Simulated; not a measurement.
Initial-state core-level shifts of neutral moscovium when its valence configuration changes from [Rn] 5f14 6d10 7s2 7p3. Method: Dirac Kohn-Sham, PBEsol, spin-unpolarised, spherical densities, point nucleus; open shells fill j = l - 1/2 first; computed with a radial shooting solver on a logarithmic mesh with Libxc functionals. Shifts are changes of the shell-averaged eigenvalues in eV (positive: less bound).

| valence | 3d | 4d | 5s | 5p |
|---|---|---|---|---|
| 5f14 6d10 7s1.5 7p3.5 | -1.469 | -1.474 | -1.473 | -1.471 |
| 5f14 6d9 7s2 7p4 | -5.047 | -4.999 | -4.957 | -4.942 |
| 5f13 6d10 7s2 7p4 | -16.069 | -15.492 | -14.673 | -14.070 |
| 5f14 6d10 7s1 7p4 | -2.873 | -2.883 | -2.882 | -2.877 |
| 5f12 6d10 7s2 7p5 | -32.471 | -31.242 | -29.514 | -28.264 |
| 5f14 6d10 7p5 | -5.543 | -5.563 | -5.560 | -5.550 |
| 5f14 6d8 7s2 7p5 | -10.035 | -9.927 | -9.833 | -9.799 |
| 5f14 6d8 7s1 7p6 | -12.637 | -12.533 | -12.433 | -12.392 |
| 5f14 6d7 7s2 7p6 | -15.017 | -14.838 | -14.682 | -14.625 |

Timing: 10 timed runs behind this needed 0.31 to 0.33 s of wall time each (median 0.32 s), on one thread (processor not recorded).
